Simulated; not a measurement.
A set of 12 reactions (isomerisation), with CCSD(T)/CBS values in kJ/mol:

```csv
reaction,ΔE
`CB(N)O[SiH3]` → `BN[SiH2]OC`,161.6
`C=C([SiH3])S` → `SC1C[SiH2]1`,43.1
`NC1NC[SiH2]1` → `C1NC[SiH2]N1`,-128.8
`F[CH]1O[CH2][GeH2]1` → `O[C]1(F)[CH2][GeH2]1`,5.3
`N[SiH](F)CF` → `FCN[SiH2]F`,22.5
`O[SiH]1CC=C1F` → `C/C(F)=C1\O[SiH2]1`,172.9
`BrC1CO[SiH2]1` → `Br[SiH]1CCO1`,-170.6
`OB(O)OC[SiH3]` → `BO[Si](C)(O)O`,-193.1
`C#CC1C=C1C` → `C12C3C1C1C2C31`,76.2
`[OH][SbH][CH2][SiH3]` → `C[SiH](O)[SbH2]`,-129.3
`[CH2]1[NH][GeH2]1` → `C=[N][GeH3]`,-55.3
`BC(=C)Cl` → `C=CBCl`,-155.2
```

Program: an electronic-structure code. Geometries: PBE0-D4/def2-TZVP. ΔE: electronic, gas phase. CCSD(T)/CBS is the MP2 limit (def2-TZVPP, def2-QZVPP) plus CCSD(T) − MP2 in def2-TZVPP, frozen cores. DFT in def2-TZVPP. B3LYP here is the variant with VWN-RPA as its local correlation; programs differ in this. Elements past krypton have def2 core potentials. For Br, Ge, Sb outer-core shells are correlated without core-valence functions, which leaves a few kJ/mol of doubt a bond. Scalar relativity is left out up to krypton. One conformer a species, not always the lowest. Close contacts that the SMILES don't draw, and that count in the energies: Si···N 2.37 Å in `NC1NC[SiH2]1`; Ge···O 2.46 Å in `F[CH]1O[CH2][GeH2]1`.

**Question.** Give the mean, mean absolute and largest difference (level minus CCSD(T)/CBS, kJ/mol) for: PBE-D4, r2SCAN-D4, B3LYP-D4, ωB97X-V, B2PLYP, PBE, PBE0, HF/def2-TZVPP, MP2/def2-TZVPP, SCS-MP2/def2-TZVPP, HF/def2-QZVPP, SCS-MP2/def2-QZVPP, HF/CBS(def2), MP2/CBS(def2). (Estimate.)

**Answer.** Computed: 
| level | mean | mean absolute | largest |
| --- | --- | --- | --- |
| PBE-D4 | 0.0 | 10.2 | 31.6 |
| r2SCAN-D4 | -2.0 | 5.4 | -18.2 |
| B3LYP-D4 | 1.9 | 9.0 | 32.2 |
| ωB97X-V | -3.9 | 8.5 | -38.2 |
| B2PLYP | 0.7 | 6.6 | 26.2 |
| PBE | 0.0 | 10.5 | 34.7 |
| PBE0 | -3.5 | 9.9 | -38.4 |
| HF/def2-TZVPP | -1.1 | 17.5 | -52.2 |
| MP2/def2-TZVPP | -2.4 | 3.5 | -9.3 |
| SCS-MP2/def2-TZVPP | -0.6 | 4.4 | -11.2 |
| HF/def2-QZVPP | -1.3 | 17.6 | -52.0 |
| SCS-MP2/def2-QZVPP | -0.5 | 3.7 | -6.8 |
| HF/CBS(def2) | -1.3 | 17.6 | -52.0 |
| MP2/CBS(def2) | -2.3 | 5.6 | -13.6 |

The largest T1 diagnostic in the set is 0.014, for `C/C(F)=C1\O[SiH2]1` (customary mark 0.02).

CCSD(T)/CBS is a level of theory with its own doubt, and the functionals carry their triple-zeta basis error, so these figures describe this set and don't rank the functionals.

Wall-clock times of runs on species here (8 to 13 atoms): PBE-D4/def2-TZVPP single point (24 runs), 1.1 to 3.5 s each on 2 to 4 threads, plus one NVIDIA H100 GPU for 2 of the runs; r2SCAN-D4/def2-TZVPP single point (24 runs), 1.9 to 7.5 s each on 2 to 4 threads, plus one NVIDIA H100 GPU for 2 of the runs; MP2/def2-QZVPP single point (24 runs), 3 to 59 s each on 2 to 4 threads, plus one NVIDIA H100 GPU for 2 of the runs; CCSD(T)/def2-TZVPP single point (24 runs), 4.1 s to 4.6 min each on 2 to 4 threads, plus one NVIDIA H100 GPU for 2 of the runs. They ran on various AMD EPYC, Arm Neoverse and Intel Xeon processors (where recorded). Some hosts and some GPUs were shared, so the times are rough. The program was a development build.
